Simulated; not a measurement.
Calculated with an electronic-structure code (gas phase, PBE0-D4/def2-TZVP geometries, no zero-point term in ΔE). CBS: MP2 limit from def2 TZ/QZ plus the TZ coupled-cluster correction, frozen cores. This one scheme is used for every species. Functionals use def2-TZVPP. def2 core potentials past Kr. For I outer-core shells are correlated without core-valence functions, which leaves a few kJ/mol of doubt a bond. Each species was taken in one conformer, which may not be the lowest.

Consider the ligand exchange at a B–C bond: `BCBC` + HI → `CBI` + `BC`.

```tsv
species	PBE0 energy (Eh)
`BCBC`	-130.56785
HI	-298.31821
`CBI`	-363.04065
`BC`	-65.86804
```

Problem. Work out ΔE.

Solution. ΔE = (-363.04065) + (-65.86804) − (-130.56785) − (-298.31821) = -0.02263 Eh = -14.2 kcal/mol. CCSD(T)/CBS gives -14.7 kcal/mol.

Largest T1 diagnostic among the species: 0.011.

Leaving LDA and LC-ωPBE aside and taking each functional with its dispersion term where it has one, the values, not all of them listed here, spread over 2.0 kcal/mol, from PBE-QIDH to CAM-B3LYP-D4. LDA lies +2.1 kcal/mol from PBE without D4. At CCSD(T), def2-SVP lies +1.6 kcal/mol from the extrapolated value and def2-TZVPP +0.7 kcal/mol.

Wall-clock times of runs on species here (2 to 12 atoms): CCSD(T)/def2-SVP single point (4 runs), 0.35 to 5.5 s each; PBE0-D4/def2-TZVP vibrational analysis (4 runs), 3.6 s to 3.3 min each. They ran on 2 threads of Arm Neoverse V1 (where recorded). Some hosts were shared, so the times are rough. The program was a development build.
